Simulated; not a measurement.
One composition, many first guesses: In2F2. Multiplicity 1 throughout.

Each start was first relaxed at a cheaper level, as named. Atoms are numbered as in the pre-relaxed start A:

```xyz
4

In     0.0000     0.0000    -0.1573
In     0.0000     0.0000     2.9012
F      1.5822     0.0000    -1.3719
F     -1.5822     0.0000    -1.3719
```
Charge 0, spin multiplicity 1.

Level of theory: frozen-core MP2/def2-TZVP with def2 ECPs, restricted.

```
                                                                                                 start    first stationary point                                                                                                                  final structure  point group  ΔE (kcal/mol)
-  ---------------------------------------------------------------------------------------------------  ------------------------  -------------------------------------------------------------------------------------------------------------------------------  -----------  -------------
A  both ligands on one centre, atom In1; pre-relaxed with B3LYP (VWN5)-D3(BJ)/def2-TZVP with def2 ECPs         very flat minimum  network as at the start; planar, 3 bonds (2 F with 1 neighbour, 1 In with 1 neighbour, 1 In with 3 neighbours) [F][In]([F])[In]          C2v           48.3
B                                linear; pre-relaxed with B3LYP (VWN5)-D3(BJ)/def2-TZVP with def2 ECPs  no bound minimum reached                                                                              separated FIn + FIn (closest contact In···In 4.5 Å)          D∞h           32.8
C                               twisted; pre-relaxed with B3LYP (VWN5)-D3(BJ)/def2-TZVP with def2 ECPs                   minimum                                                                  planar, 4 bonds (2 F with 2 neighbours, 2 In with 2 neighbours)          D2h            0.0
D                              cis-bent; pre-relaxed with B3LYP (VWN5)-D3(BJ)/def2-TZVP with def2 ECPs  no bound minimum reached                              separated FIn + FIn (closest contact In···In 4.5 Å);  practically linear, the same arrangement as B         ≈D∞h           32.8
```

ΔE is the electronic energy of the final structure above the lowest one found. Bonds are judged by distance (1.2 times the sum of covalent radii, 1.32 for bridging hydrogen, 1.5 where pieces are held stiffly; atoms across a flat four-ring of two O, N, S or halogen bridges, and doubly bridged s-block atoms, are not joined). An optimiser finds the nearest stationary point, so a lower structure may exist.
Spin–orbit coupling is left out, which matters for heavy atoms.
B, D: Distances between the pieces and their soft modes are only loosely converged.
